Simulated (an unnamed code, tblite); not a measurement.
Spin states of Ru(C5H4Me)(CO)2(CN) (C₉H₇NO₂Ru), formally d⁶, each relaxed with r2SCAN-D4/def2-SVP in the unnamed code. Electronic energies in the gas phase.

In the def2 sets Ru takes a core potential; there is no spin–orbit coupling. The xTB rows come from tblite.

Singlet geometry:

```xyz
20

Ru   -0.218    0.956   -0.212
C     0.202   -1.241    0.168
C    -0.728   -2.196    0.846
C     0.312   -0.983   -1.244
C     1.376   -0.060   -1.471
C     1.950    0.258   -0.189
C     1.236   -0.465    0.803
H    -1.017   -1.819    1.838
H    -0.244   -3.178    0.979
H    -1.643   -2.347    0.255
H    -0.323   -1.423   -2.014
H     1.712    0.313   -2.438
H     2.785    0.936   -0.010
H     1.405   -0.409    1.879
C    -1.945    1.062   -0.895
O    -3.008    1.084   -1.339
C     0.077    2.774   -0.530
O     0.299    3.884   -0.740
C    -0.930    1.359    1.605
N    -1.297    1.495    2.708
```

Triplet geometry:

| atom | x (Å) | y (Å) | z (Å) |
| --- | --- | --- | --- |
| Ru1 | 0.953 | 0.050 | 0.121 |
| C2 | -1.388 | 0.186 | -0.063 |
| C3 | -2.161 | 1.074 | 0.852 |
| C4 | -0.764 | 0.565 | -1.300 |
| C5 | -0.142 | -0.593 | -1.868 |
| C6 | -0.371 | -1.685 | -0.985 |
| C7 | -1.064 | -1.192 | 0.159 |
| H8 | -2.028 | 0.779 | 1.903 |
| H9 | -3.239 | 1.013 | 0.620 |
| H10 | -1.858 | 2.126 | 0.743 |
| H11 | -0.817 | 1.554 | -1.758 |
| H12 | 0.385 | -0.634 | -2.822 |
| H13 | 0.017 | -2.696 | -1.106 |
| H14 | -1.363 | -1.777 | 1.031 |
| C15 | 2.126 | 1.448 | -0.210 |
| O16 | 2.827 | 2.335 | -0.436 |
| C17 | 2.529 | -1.221 | -0.250 |
| O18 | 3.610 | -1.457 | 0.090 |
| C19 | 1.317 | 0.053 | 2.053 |
| N20 | 1.432 | 0.071 | 3.225 |

Run but left out: MP2/def2-SVP (triplet: ⟨S²⟩ 2.22, where a pure state has 2.00).

Only these spin states were relaxed. A quintet, which d6 allows, wasn't run and may lie lower.

**Question.** Estimate which spin state lies lowest at each of these levels, and by how much: GFN1-xTB; GFN2-xTB; HF/def2-SVP; PBE-D4/def2-TZVP; BLYP-D4/def2-TZVP; r2SCAN-D4/def2-TZVP; PBE0-D4/def2-TZVP; r2SCAN0-D4/def2-TZVP.

**Answer.** 
| level | triplet − singlet (kJ/mol) | lowest of these | remarks |
| --- | --- | --- | --- |
| GFN1-xTB | 211.6 | singlet | – |
| GFN2-xTB | 227.0 | singlet | – |
| HF/def2-SVP | 178.1 | singlet | spin-contaminated (⟨S²⟩ 2.22) (triplet), test for broken spin undecided (singlet) |
| PBE-D4/def2-TZVP | 234.7 | singlet | – |
| BLYP-D4/def2-TZVP | 217.0 | singlet | – |
| r2SCAN-D4/def2-TZVP | 229.9 | singlet | – |
| PBE0-D4/def2-TZVP | 243.6 | singlet | – |
| r2SCAN0-D4/def2-TZVP | 235.6 | singlet | – |

Change of the triplet − singlet gap on mixing in exact exchange, in kJ/mol: PBE to PBE0 (25 % exact exchange) 9.0; r2SCAN to r2SCAN0 (25 % exact exchange) 5.8. The xTB methods have no spin-polarisation term.

```csv
state,donor atoms,mean metal–ligand distance (Å),range (Å),Mulliken spin on the metal (PBE0)
singlet,8,2.134,1.86–2.28,0
triplet,8,2.212,1.85–2.45,1.24
```

⟨S²⟩ at PBE0-D4/def2-TZVP: singlet 0.00 (pure 0.00), triplet 2.02 (pure 2.00).

Run times (inputs of 20 atoms; wall time, on Arm Neoverse V2): MP2/def2-SVP single point in the unnamed code (2 runs), 10 to 22 s each on 4 threads; PBE-D4/def2-TZVP single point in the unnamed code (2 runs), 16 to 27 s each on 4 threads; r2SCAN-D4/def2-TZVP single point in the unnamed code (2 runs), 25 to 58 s each on 4 threads; r2SCAN0-D4/def2-TZVP single point in the unnamed code (2 runs), 41 to 81 s each on 4 threads; r2SCAN-D4/def2-SVP relaxation in the unnamed code (2 runs), 43 s to 4.9 min each on 4 threads. Each time covers all that its run computed. The hosts were shared, so the times are rough. The unnamed code was a development build.
